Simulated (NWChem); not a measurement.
Species: AlNH4F2; SMILES of its parts N.[F][AlH][F]

```xyz
8

Al    -0.3186    -0.0006     0.4181
H     -0.3005    -0.0048     2.0026
F     -0.7613     1.4169    -0.3659
F     -0.7566    -1.4150    -0.3742
N      1.6428     0.0035    -0.1294
H      2.1565    -0.7970     0.2426
H      2.1291     0.8511     0.1677
H      1.7038    -0.0421    -1.1490
```
Atoms are numbered in this order, from 1.

This is a stationary point of PBE0/def2-SVP (NWChem), point group C1. 

Is it a minimum? If not, what does it relax to?

No. It has an imaginary frequency of 102i cm⁻¹. Following that mode (on a finer grid) lowers the energy by 0.6 kcal/mol and ends, with real frequencies alone, at point group Cs:
```xyz
8

Al    -0.2957    -0.0036     0.4464
H     -0.3426     0.3054     1.9985
F     -0.8084     1.1932    -0.6182
F     -0.6075    -1.5766    -0.0607
N      1.6651     0.0286    -0.1000
H      1.8966    -0.8812    -0.5040
H      2.3314     0.2268     0.6471
H      1.7796     0.7360    -0.8287
```
